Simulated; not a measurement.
Species: neutral darmstadtium. Configuration: [Rn] 5f14 6d7 7s1 7d2 (a chosen configuration; the ground configuration is not known).

Method: scalar-relativistic Kohn-Sham, BLYP, spin-polarised, spherical densities, finite nucleus; open shells are filled with parallel spins first (spin-orbit coupling, left out, can overturn this in heavy ions); Fermi nuclear charge, rms radius 6.05 fm (estimated from 0.836 A^(1/3) + 0.57 fm); computed with a radial shooting solver on a logarithmic mesh with Libxc functionals.

Energy parts (eV):
part                       energy
total                 -1215672.95
kinetic                1583932.86
electron-nucleus      -3216207.04
Hartree                 434568.48
exchange-correlation    -17967.24

Orbitals (lengths in bohr, moments of r in powers of bohr; r(max) is where P^2 peaks):
orbital,occ.,eigenvalue (eV),<r>,<r^4>,r(max)
1s up,1,-182944.4,0.01016,6.989e-08,0.005536
1s down,1,-182944.4,0.01016,6.989e-08,0.005536
2s up,1,-36914.38,0.04262,8.616e-06,0.03555
2s down,1,-36914.27,0.04262,8.616e-06,0.03555
2p up,3,-28104.34,0.04255,0.00001009,0.03264
2p down,3,-28104.23,0.04255,0.00001009,0.03264
3s up,1,-9845.982,0.1111,0.0003059,0.1026
3s down,1,-9845.931,0.1111,0.0003059,0.1026
3p up,3,-7488.884,0.1201,0.0004419,0.1106
3p down,3,-7488.833,0.1201,0.0004419,0.1106
3d up,5,-5999.632,0.1107,0.0003549,0.09150
3d down,5,-5999.548,0.1107,0.0003549,0.09150
4s up,1,-2785.380,0.2371,0.005735,0.2274
4s down,1,-2785.276,0.2371,0.005735,0.2274
4p up,3,-2022.074,0.2647,0.009136,0.2531
4p down,3,-2021.980,0.2647,0.009135,0.2531
4d up,5,-1455.171,0.2733,0.01112,0.2558
4d down,5,-1455.060,0.2733,0.01112,0.2558
4f up,7,-920.6487,0.2601,0.01026,0.2159
4f down,7,-920.5419,0.2601,0.01026,0.2159
5s up,1,-712.9412,0.4698,0.08442,0.4545
5s down,1,-712.7060,0.4698,0.08443,0.4545
5p up,3,-460.3772,0.5418,0.1527,0.5185
5p down,3,-460.1639,0.5418,0.1526,0.5186
5d up,5,-256.0612,0.6137,0.2675,0.5714
5d down,5,-255.8415,0.6135,0.2668,0.5714
5f up,7,-68.9532,0.7524,0.7518,0.6396
5f down,7,-68.5425,0.7497,0.7346,0.6394
6s up,1,-131.5843,0.9750,1.578,0.9112
6s down,1,-130.7487,0.9716,1.554,0.9098
6p up,3,-66.1887,1.224,4.099,1.109
6p down,3,-64.6595,1.217,4.014,1.104
6d up,5,-17.8105,1.759,20.82,1.464
6d down,2,-15.7660,1.774,22.39,1.455
7s up,1,-17.8528,2.361,57.31,2.100
7s down,0,-16.1042,2.417,63.80,2.121
7p up,0,-6.9629,3.416,276.9,2.898
7p down,0,-6.0331,3.481,286.7,3.003
7d up,2,-1.1278,7.075,5341,6.015

The highest occupied level is 7d up at -1.128 eV. The configuration is held as typed, so some empty levels lie below it. Spin moment in Bohr magnetons: 6.

The run behind this took 0.6 s of wall time on one thread (processor not recorded).
